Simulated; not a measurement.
Abridged output of a molecular run:

```
Functional definition: HF
1689 factors; integrals over basis functions are off by at most 1.2e-3 eV
mean field evaluation 1: about -19119.0244 eV, gradient 5.2e1 eV
mean field evaluation 2: about -19119.2621 eV, gradient 5.2e1 eV
mean field evaluation 4: about -19125.1427 eV, gradient 4.3e0 eV
mean field evaluation 8: about -19125.2289 eV, gradient 2.9e-1 eV
mean field -19125.22927723 eV, -702.8392123921 hartree, gradient 2.5e-6 eV, S^2 0.000000; 0 other end points of the search recorded, 0 dependent functions left out
13 core orbitals not correlated: weight in the atoms' cores, before any rotation towards them, 1.000 or more for the frozen orbitals, at most 0.000 for the correlated occupied ones
reference -19125.22927723 eV, -702.8392123921 hartree; 15, 15 occupied and 261, 261 virtual orbitals, 1689 factors
second order -22.84587251 eV of doubles, -0.00000000 eV of singles
cycle   1  -23.42922514 eV  change   -5.8e-1 eV  update   1.0e-1
cycle   2  -24.02669426 eV  change   -6.0e-1 eV  update   3.1e-2
cycle   3  -24.15241352 eV  change   -1.3e-1 eV  update   1.6e-2
cycle   4  -24.14044976 eV  change    1.2e-2 eV  update   3.8e-3
cycle   5  -24.13944947 eV  change    1.0e-3 eV  update   1.9e-3
cycle   6  -24.14016637 eV  change   -7.2e-4 eV  update   6.3e-4
cycle   7  -24.13988700 eV  change    2.8e-4 eV  update   2.8e-4
cycle   8  -24.13980967 eV  change    7.7e-5 eV  update   1.0e-4
cycle   9  -24.13985292 eV  change   -4.3e-5 eV  update   4.7e-5
cycle  10  -24.13985804 eV  change   -5.1e-6 eV  update   1.9e-5
perturbative correction -0.88906198 eV, -0.0326724250 hartree
Total energy: -19150.25819724 eV, -703.7590082374 hartree
```

Its atoms:

Cartesian coordinates in Å:
```
O 2.4614 -0.9833 0.1807
Al 1.2670 -0.0367 0.9420
C 0.2281 1.2654 -0.1546
N -0.7711 0.5176 -0.9260
Si -1.5151 -0.8028 -0.1546
H 2.5476 -1.0410 -0.7691
H 1.2894 -0.0443 2.5237
H 0.9286 1.7571 -0.8419
H -0.2189 2.0619 0.4568
H -1.2468 1.0363 -1.6495
H -0.3673 -1.3952 0.6435
H -2.5690 -0.5258 0.8636
H -2.0340 -1.8093 -1.1144
```

Task: Which basis set was used?
A. def2-SVP
B. cc-pV(D+d)Z
C. def2-TZVPPD
D. def2-TZVPP

Result: D. It gives 289 functions.

Task: Write the keys of the input that set method, charge and spin (a neutral closed shell needs none for the last two).

Result: 
```yaml
correlation: {method: ccsd_t}
```

Wall-clock time of a run on this molecule (13 atoms): CCSD(T)/def2-TZVPP single point, 4.9 min. It ran on 4 threads of Arm Neoverse V1. The host was shared with other jobs. The program was a development build.
